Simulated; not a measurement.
Consider the redistribution: `[CH3][Sb]([CH3])[OH]` + `CCBO` → `[CH3][SbH][OH]` + `CCB(C)O`.

Program: an electronic-structure code. Geometries: PBE0-D4/def2-TZVP. ΔE: electronic, gas phase. CBS: MP2 limit from def2 TZ/QZ plus the TZ coupled-cluster correction, frozen cores. DFT in def2-TZVPP. B3LYP here is the variant with VWN-RPA as its local correlation; programs differ in this. def2 core potentials past Kr. For Sb outer-core shells are correlated without core-valence functions, which leaves a few kJ/mol of doubt a bond. Each species was taken in one conformer, which may not be the lowest.

| level | ΔE (kJ/mol) | difference from CCSD(T)/CBS |
| --- | --- | --- |
| PBE-D4 | -22.5 | -8.0 |
| r2SCAN-D4 | -24.5 | -10.0 |
| PBE0-D4 | -24.3 | -9.8 |
| B3LYP-D4 | -20.4 | -5.9 |
| ωB97X-V | -22.1 | -7.6 |
| B2PLYP | -18.4 | -3.9 |
| PBE | -22.9 | -8.4 |
| PBE0 | -24.6 | -10.1 |
| B3LYP | -21.2 | -6.7 |
| MP2/def2-TZVPP | -13.6 | 0.9 |
| CCSD/def2-TZVPP | -19.9 | -5.4 |
| CCSD(T)/def2-TZVPP | -18.7 | -4.2 |
| HF/def2-QZVPP | -21.0 | -6.5 |
| MP2/def2-QZVPP | -11.0 | 3.5 |
| HF/CBS(def2) | -20.9 | -6.4 |
| MP2/CBS(def2) | -9.5 | 5.0 |
| CCSD(T)/CBS | -14.5 | 0 |

Largest T1 diagnostic among the species: 0.013.

In def2-TZVPP, CCSD(T) changes the Hartree–Fock value by +3.0 kJ/mol (the triples alone add +1.2 kJ/mol) and MP2 changes it by +8.1 kJ/mol.

CCSD(T)/CBS has its own doubt, a few kJ/mol and more with outer-core shells, so smaller differences from it don't rank the levels.

Wall times of runs on species here (8 to 14 atoms): PBE-D4/def2-TZVPP single point (4 runs), 2 to 6.5 s each; r2SCAN-D4/def2-TZVPP single point (4 runs), 3.8 to 8.6 s each; MP2/def2-QZVPP single point (4 runs), 15 to 40 s each; PBE0-D4/def2-TZVP vibrational analysis (3 runs), 84 s to 4 min each. They ran on 2 to 4 threads of Arm Neoverse V2 (where recorded). Some hosts were shared, so the times are rough. The program was a development build.
